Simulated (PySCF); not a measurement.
`C#Cc1ccc(Cl)s1`, C$_{6}$H$_{3}$ClS

Geometry (Å), atoms numbered from 1 in this order:
```xyz
11

C    -3.0692   -0.5815   -0.4349
C    -1.8883   -0.3995   -0.3007
C    -0.5121   -0.2022   -0.1542
C     0.1225    0.7642    0.5769
C     1.5258    0.6812    0.5089
C     1.9448   -0.3513   -0.2741
Cl    3.5640   -0.7891   -0.6095
S     0.6304   -1.2514   -0.9542
H    -4.1020   -0.7269   -0.5431
H    -0.4069    1.5087    1.1435
H     2.1963    1.3506    1.0153
```

Method used: GIAO CAM-B3LYP/pcSseg-1 magnetisability, rotational g tensor and spin-rotation constants, non-relativistic, gas phase in PySCF. Geometry: GFN2-xTB.

Question: Give the nuclear spin-rotation constants along the inertial axes (H = +C I·J) beside the isotropic shieldings.

Answer: Rotational constants 4.9641, 0.8257, 0.7079 GHz. A star marks the isotopologue with that one atom substituted, in its own axes.
| atom | isotope | Caa (kHz) | Cbb (kHz) | Ccc (kHz) | mean (kHz) | σ (ppm) |
| --- | --- | --- | --- | --- | --- | --- |
| Cl7 | 35Cl | 0.527 | 0.305 | 0.173 | 0.335 | 741.5 |
| H9 | 1H | 0.151 | -0.089 | -0.083 | -0.007 | 28.7 |
| H10 | 1H | -0.157 | 0.033 | -0.080 | -0.068 | 24.6 |
| H11 | 1H | -0.151 | 0.026 | -0.080 | -0.068 | 24.9 |
| C1 | 13C* | 0.682 | 0.240 | 0.241 | 0.388 | 91.5 |
| C2 | 13C* | -0.016 | 0.291 | 0.258 | 0.178 | 104.7 |
| C3 | 13C* | 2.365 | 0.269 | 0.120 | 0.918 | 48.9 |
| C4 | 13C* | 2.205 | 0.327 | 0.110 | 0.881 | 42.5 |
| C5 | 13C* | 2.083 | 0.309 | 0.117 | 0.836 | 50.7 |
| C6 | 13C* | 2.531 | 0.268 | 0.156 | 0.985 | 30.3 |
| S8 | 33S* | 1.861 | 0.401 | 0.234 | 0.832 | 197.9 |

For the geometry as given, no vibrational averaging.

Question: How do the rotational constants and the g tensor change when H9, H10, H11 are replaced by deuterium?

Answer: Constants 4.4536, 0.7901, 0.6710 GHz; g -0.0536, -0.0124, 0.0033, against -0.0596, -0.0130, 0.0035 before.

Timing: the PySCF run behind this (11 atoms in its input) took 28 s of wall time on one thread of Arm Neoverse V2, with a peak memory of 0.77 GiB. The host was shared with other jobs.
